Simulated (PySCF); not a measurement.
## A small calculation by hand: chemical shift, span and skew from a shielding tensor

C₃H₇BO₂, SMILES CB1OC[C@H]1O. Atoms are numbered in the order given.

```xyz
13

C      2.1770    -0.3994     0.2354
B      0.7356     0.1488     0.0298
O      0.3350     1.1524    -0.8142
C     -1.0710     0.9265    -0.5021
C     -0.7465    -0.1508     0.5698
O     -1.2323    -1.4569     0.3683
H      2.9258     0.1177    -0.3840
H      2.1982    -1.4769    -0.0065
H      2.4755    -0.3212     1.2955
H     -1.6044     0.5213    -1.3767
H     -1.5494     1.8608    -0.1631
H     -0.9430     0.2231     1.5943
H     -2.1590    -1.4913     0.6394
```
Charge 0, spin multiplicity 1.

Coordinates come from a B3LYP-D3(BJ)/def2-SVP optimisation. The structure was generated by enumeration; whether it is a known compound was not checked. One conformer was computed; it need not be the lowest.

GIAO shieldings from PBE/pcSseg-1 in PySCF, non-relativistic, no solvent. The symmetric part of the tensor of C4 has the principal values 64.8, 80.6, 131.1 ppm. The same nucleus in TMS has σ = 182.0 ppm at this level (PySCF, at its B3LYP-D3(BJ)/def2-TZVP geometry).

### Question
Work out the isotropic shielding, the ¹³C shift against TMS, the span and the skew.

### Answer

σ(iso) = (σ11 + σ22 + σ33)/3 = 92.2 ppm. δ = σ(ref) − σ(iso) = 182.0 − (92.2) = 89.8 ppm.
Span Ω = σ33 − σ11 = 66.3 ppm. Skew κ = 3(σ(iso) − σ22)/Ω = 0.52. Tumbling in solution averages the tensor to δ; in a static solid the shielding alone would spread this spin-1/2 line over Ω.
